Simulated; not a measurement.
Reaction (ligand exchange at the Si–O bond): `CO[SiH](N)O` + `N[SiH](F)S` → `N[Si@H](F)S[Si@@H](N)O` + CH₃OH

Gas-phase electronic energies from the program, PBE0-D4/def2-TZVP geometries. CBS: MP2 limit from def2 TZ/QZ plus the TZ coupled-cluster correction, frozen cores. This one scheme is used for every species. Functionals use def2-TZVPP. One conformer a species, not always the lowest.

Is it downhill or uphill in electronic energy at CCSD(T)/CBS, and by how much? (An estimate is asked.)

The calculation gave: Uphill: ΔE = +0.36 eV.

What do these levels give: PBE-D4, ωB97X-V, B2PLYP, r2SCAN, SCS-MP2/def2-TZVPP, CCSD/def2-TZVPP? (An estimate is asked.)

Computed: PBE-D4 0.16, ωB97X-V 0.38, B2PLYP 0.43, r2SCAN 0.33, SCS-MP2/def2-TZVPP 0.43, CCSD/def2-TZVPP 0.45 eV.

Largest T1 diagnostic among the species: 0.012.

The D4 term adds −0.13 eV with B3LYP and −0.07 eV with PBE0; it sums over pairs of atoms, weighted by their polarisabilities, and B3LYP, whose exchange is more repulsive, gets the larger term. From PBE to PBE0 (25 % exact exchange), in def2-TZVPP and without D4, ΔE moves by +0.05 eV. In def2-TZVPP, CCSD(T) changes the Hartree–Fock value by −0.29 eV (the triples alone add −0.06 eV) and MP2 changes it by −0.34 eV.

B3LYP here is the variant with VWN-RPA as its local correlation; programs differ in this.

Wall-clock times of runs on species here (6 to 14 atoms): PBE-D4/def2-TZVPP single point (4 runs), 1.4 to 8 s each on 2 to 4 threads, plus one NVIDIA H100 GPU for one of the runs; PBE0-D4/def2-TZVP vibrational analysis (3 runs), 29 s to 2.9 min each on 2 to 4 threads. They ran on various AMD EPYC and Arm Neoverse processors (where recorded). Some hosts and some GPUs were shared, so the times are rough. The program was a development build.
